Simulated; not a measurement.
Species: Tl V. Configuration: [Xe] 4f14 5d9.

Method: Dirac Kohn-Sham, RPBE, spin-unpolarised, spherical densities, finite nucleus; open shells fill j = l - 1/2 first; Fermi nuclear charge, rms radius 5.4759 fm; computed with a radial shooting solver on a logarithmic mesh with Libxc functionals.

Energy parts (hartree):
part                       energy
total                 -20280.1886
kinetic                23479.6389
electron-nucleus      -51097.5768
Hartree                 7718.7737
exchange-correlation    -381.0244

Orbitals (lengths in bohr, moments of r in powers of bohr; <r^-3> diverges for s and p1/2):
orbital,occ.,eigenvalue (hartree),<1/r>,<r^2>,<r>,<r^-3>,small-component weight
1s1/2,2,-3141.408,99.37,0.0003690,0.01632,-,9.51e-02
2s1/2,2,-560.2934,24.53,0.005550,0.06808,-,2.19e-02
2p1/2,2,-538.0582,24.49,0.003912,0.05589,-,2.20e-02
2p3/2,4,-462.1604,19.69,0.005095,0.06469,22400,1.94e-02
3s1/2,2,-135.0193,8.998,0.03598,0.1770,-,7.35e-03
3p1/2,2,-124.9536,8.912,0.03273,0.1674,-,7.30e-03
3p3/2,4,-108.0797,7.659,0.03909,0.1835,5261,6.55e-03
3d3/2,4,-91.41540,7.558,0.02987,0.1595,921.9,6.44e-03
3d5/2,6,-87.81139,7.276,0.03159,0.1644,756.6,6.24e-03
4s1/2,2,-31.45311,3.817,0.1732,0.3915,-,2.52e-03
4p1/2,2,-27.10811,3.708,0.1760,0.3931,-,2.42e-03
4p3/2,4,-23.00621,3.274,0.2076,0.4274,1284,2.13e-03
4d3/2,4,-15.90217,3.075,0.2169,0.4333,203.4,1.93e-03
4d5/2,6,-15.13657,2.977,0.2280,0.4443,163.1,1.86e-03
4f5/2,6,-5.96706,2.626,0.2589,0.4641,35.26,1.49e-03
4f7/2,8,-5.79790,2.588,0.2661,0.4706,33.44,1.46e-03
5s1/2,2,-6.47738,1.573,0.8601,0.8762,-,6.63e-04
5p1/2,2,-5.01438,1.452,0.9901,0.9374,-,5.79e-04
5p3/2,4,-4.26385,1.295,1.188,1.027,231.7,4.91e-04
5d3/2,4,-2.23264,1.023,1.869,1.276,24.63,3.18e-04
5d5/2,5,-2.14210,0.9896,1.984,1.314,19.36,3.00e-04

The highest occupied level is 5d5/2 at -58.290 eV. Summed over all electrons, <r^2> = 33.94 bohr^2, which gives a Langevin (diamagnetic) susceptibility term of -26.9 x 10^-6 cm^3/mol. The electron density at the nucleus is 2.525e+06 e/bohr^3. For comparison, the ionisation energy in NIST's Atomic Spectra Database is 62.6 eV (measured). In exact Kohn-Sham theory the highest level is minus the ionisation energy, but local and semilocal functionals leave it too shallow, through self-interaction and a potential that decays too fast; potentials with the right tail come closer.

Run on one thread of a shared host, so times are rough (Arm Neoverse N1): 0.21 s of CPU time, 0.21 s wall, 15 iterations on 2189 mesh points.

Beside tabulated values, note that spin-unpolarised runs miss the spin-polarisation part of the exchange energy of open shells.
